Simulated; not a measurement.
Coupled-cluster diagnostics for [closo-2-(CN)B5H4]2- (CH4B5N²⁻).

Geometry of the singlet (PBE0-D4/def2-SVPD):

```xyz
11

B    -0.0651    0.5402    0.3779
B     0.9590   -0.8082   -0.2451
B     0.4156    0.4379   -1.2314
B    -0.3392   -1.0691    0.7890
B    -0.7830   -0.6477   -0.7747
C    -0.2169    1.7915    1.2561
N    -0.3329    2.7480    1.9269
H     2.0389   -1.3887   -0.2736
H     0.7592    1.1662   -2.1439
H    -0.6906   -1.7328    1.7466
H    -1.7450   -1.0374   -1.4279
```

Correlated methods freeze 7 core orbitals. A multiply charged anion in the gas phase is held together partly by the finite basis. Another isomer (singlet) lies 0.14 eV lower at PBE0-D4/def2-TZVPD; other spin states weren't run for this one.

Estimate the CCSD(T) correlation energy, the shares of MP2 and (T), T1 and the reference's ⟨S²⟩ for: charge -2, singlet, own geometry in def2-SVPD; and the rough time on 4 threads of Arm Neoverse V2 on a shared host.


| state | basis | correlation (eV) | MP2 share (%) | (T) share (%) | T1 | ⟨S²⟩ (pure) | wall time | remarks |
| --- | --- | --- | --- | --- | --- | --- | --- | --- |
| charge -2, singlet, own geometry | def2-SVPD | -23.997 | 91.8 | 5.3 | 0.016 | 0.00 (0.00) | 31 s | HOMO above zero |
Customary marks for T1 are 0.02 (closed shells), 0.045 (open shells) and about 0.05 (3d metals). T1 stays under 0.02 throughout.
